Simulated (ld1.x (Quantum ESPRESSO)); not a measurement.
## Building the PAW potential for B (PBE, scalar-relativistic).

Input for ld1.x (Quantum ESPRESSO) 7.5:

```
&input
   title='B', zed=5., rel=1, dft='PBE', iswitch=3,
   config='[He] 2s2 2p1 3d-2',
   nld=3, rlderiv=3.10, eminld=-3.0, emaxld=5.0, deld=0.02
 /
 &inputp
   pseudotype=3, lpaw=.true., tm=.true., lloc=2,
   nlcc=.true., new_core_ps=.true., rcore=0.55,
   which_augfun='PSQ', rmatch_augfun=0.85,
   file_pseudopw='B.UPF', file_wfcaegen='ae.wfc', file_wfcncgen='nc.wfc', file_beta='beta', file_chi='chi', file_wfcusgen='us.wfc'
 /
5
2S  1  0   2.00   0.00  0.75  1.05  0.0
2S  1  0   0.00   0.70  0.75  1.05  0.0
2P  2  1   1.00   0.00  2.40  2.85  0.0
2P  2  1   0.00   0.10  2.40  2.85  0.0
3D  3  2  -2.00   0.25  2.30  2.30  0.0
 &test
   configts(1)='2s2 2p1'
 /
```

Command:

```bash
ld1.x < B.in > B.out
```

The program printed (shortened: banner, matrices, multipoles, cross overlaps and the repeated all-electron block are left out):

```
[... start of the log left out ...]
     Estimated PAW energy =  -10.967327 Ryd

     ------------------- End of pseudopotential generation -------------------

     Computing logarithmic derivative in   3.10909

       Warning: n=1, l=0 expected 0 nodes, found 1
       Setting wfc to zero for this iteration
       (This warning will only be printed once per wavefunction)

       Zero norm: self consistency problem; state:  1 (l=  0, j=0.0)
       Zero norm: self consistency problem; state:  1 (l=  0, j=0.0)

       Warning: n=2, l=1 expected 0 nodes, found 1
       Setting wfc to zero for this iteration
       (This warning will only be printed once per wavefunction)

       Zero norm: self consistency problem; state:  2 (l=  1, j=0.0)
       Zero norm: self consistency problem; state:  1 (l=  0, j=0.0)
       Zero norm: self consistency problem; state:  1 (l=  0, j=0.0)
       Zero norm: self consistency problem; state:  2 (l=  1, j=0.0)
       Zero norm: self consistency problem; state:  1 (l=  0, j=0.0)
       Zero norm: self consistency problem; state:  2 (l=  1, j=0.0)
       Zero norm: self consistency problem; state:  1 (l=  0, j=0.0)
       Zero norm: self consistency problem; state:  2 (l=  1, j=0.0)
       Zero norm: self consistency problem; state:  1 (l=  0, j=0.0)
       Zero norm: self consistency problem; state:  2 (l=  1, j=0.0)

 %%%%%%%%%%%%%%%%%%%%%%%%%%%%%%%%%%%%%%%%%%%%%%%%%%%%%%%%%%%%%%%%%%%%%%%%%%%%%%
     Error in routine run_pseudo (1):
     Errors in PS-KS equation
 %%%%%%%%%%%%%%%%%%%%%%%%%%%%%%%%%%%%%%%%%%%%%%%%%%%%%%%%%%%%%%%%%%%%%%%%%%%%%%

     stopping ...
```

The run stopped because the pseudo-atom solver did not find the valence states with the expected number of nodes, which is the usual sign of a ghost state.

The run took about 0.34 s on one core of a shared server CPU.
